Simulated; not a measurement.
The numbers below are computed, except where a source is named.
Question: Successive ionisation energies (eV) of one element, from differences of total energies of ions in their ground configurations, starting at charge 88: 29875, 30507, 30958, 31396, 36110, 36595, 144025, 146087. Level of theory: scalar-relativistic Kohn-Sham, r2SCAN, spin-polarised, spherical densities, finite nucleus; open shells are filled with parallel spins first (spin-orbit coupling, left out, can overturn this in heavy ions); meta-GGA in the generalised Kohn-Sham scheme; Fermi nuclear charge, rms radius 5.8153 fm (a radial shooting solver on a logarithmic mesh with Libxc functionals). Which element is it?

Answer: Curium (Z = 96). The first species listed is Cm88+ in [He] 2s2 2p4, the last Cm95+ in 1s1.

Run times: 8 timed runs behind this took 0.02 to 0.08 s of wall time each (median 0.06 s), on one thread (processor not recorded).
